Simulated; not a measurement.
A structure relaxed at r2SCAN-D4/def2-SVP, charge 0, singlet:

Cartesian coordinates in Å:
```
In 0.377 -0.542 0.307
P -1.145 1.586 -0.947
H -0.513 2.823 -1.256
H -2.288 2.152 -0.317
H -1.749 1.400 -2.222
C -1.347 -1.290 1.457
C -2.530 -1.720 0.592
H -1.647 -0.505 2.173
H -0.995 -2.138 2.072
H -3.387 -2.086 1.189
H -2.915 -0.889 -0.029
H -2.256 -2.529 -0.107
C 1.778 0.873 1.252
C 1.108 1.849 2.217
H 2.313 1.414 0.451
H 2.550 0.283 1.779
H 1.823 2.558 2.676
H 0.335 2.463 1.718
H 0.601 1.324 3.045
C 0.908 -1.460 -1.625
C 1.717 -0.540 -2.537
H -0.024 -1.788 -2.120
H 1.474 -2.385 -1.413
H 1.971 -1.012 -3.506
H 1.173 0.392 -2.777
H 2.669 -0.233 -2.071
```

(1) Give its formula, name or SMILES.

(2) Summarise the bond lengths by kind (pairs closer than 1.2 times the sum of covalent radii, bridged metal pairs left out).

Answers

(1) In(PH3)Et3 (C6H18InP).

(2) 3 × C–C 1.53 Å; 3 × C–In 2.20 Å; 1 × In–P 2.90 Å; 15 × C–H 1.10 to 1.11 Å; 3 × H–P 1.42 Å.

In the def2 sets In takes a core potential; there is no spin–orbit coupling.

Time and hardware: the r2SCAN-D4/def2-SVP relaxation behind this (26 atoms in its input) took 35 s on 4 threads of Arm Neoverse V2. The command was `dft run in.yaml --threads 4 --pin off --events-out ev --progress --plain --max-ram 6963MiB`. The host was shared, and the program was a development build.
